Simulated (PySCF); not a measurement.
Members of one family of related compounds. Method used: TDDFT B3LYP/def2-SVPD, vertical, gas phase, core orbitals frozen in the response (PySCF). Geometries: PBE0-D3(BJ)/def2-SVP; one conformer of each isolated species. Triplets are in the Tamm–Dancoff approximation. 'Strongest' means the level of largest summed f among the lowest 10 singlets; it needn't be the same kind of state in each.

Question: Rank by computed lowest singlet excitation energy, lowest first.
A. `N(BCC)B`
B. `BNBB(Cl)Cl`
C. `BNBN1CCCC1`
D. `BNBCOC`

Answer: B (5.08 eV), C (5.33 eV), D (5.49 eV), A (5.99 eV).

```csv
SMILES,S1 (eV),strongest (eV),f (S1),T1 (eV),LUMO (eV),HOMO (eV),S1 mainly
BNBB(Cl)Cl,5.08,6.66,0.003,4.48,-1.93,-8.12,H→L (79%)
BNBN1CCCC1,5.33,5.33,0.174,4.50,-0.64,-6.58,H→L (99%)
BNBCOC,5.49,7.15,0.010,5.38,-1.23,-7.51,H→L (99%)
BNBCC,5.99,7.15,0.000,5.58,-1.20,-8.41,H→L (95%)
```

H and L stand for HOMO and LUMO.

- `BNBB(Cl)Cl`: Löwdin shares by element: HOMO chlorine 44%, boron 42% or more; LUMO boron 60% or more, nitrogen 15%, hydrogen 5% or more (atoms not listed hold the other 20%).
- `BNBN1CCCC1`: Löwdin shares by element: HOMO nitrogen 54%, carbon 9% or more, boron 8% or more (atoms not listed hold the other 29%); LUMO boron 55%, nitrogen 16% or more, hydrogen 8% or more (atoms not listed hold the other 21%).
- `BNBCOC`: Löwdin shares by element: HOMO oxygen 59%, carbon 20%, hydrogen 5% or more (atoms not listed hold the other 16%); LUMO boron 60%, nitrogen 15%, hydrogen 7% or more (atoms not listed hold the other 19%).
- `BNBCC`: Löwdin shares by element: HOMO carbon 35%, boron 24% or more, hydrogen 9% or more (atoms not listed hold the other 31%); LUMO boron 59%, nitrogen 15%, hydrogen 7% or more (atoms not listed hold the other 19%).

Run times: 4 timed runs behind this (TDDFT B3LYP/def2-SVPD; inputs of 10 to 20 atoms) took 3.2 to 5.4 min of wall time each, on one thread of various Arm Neoverse and Intel Xeon processors. The hosts were shared with other jobs.
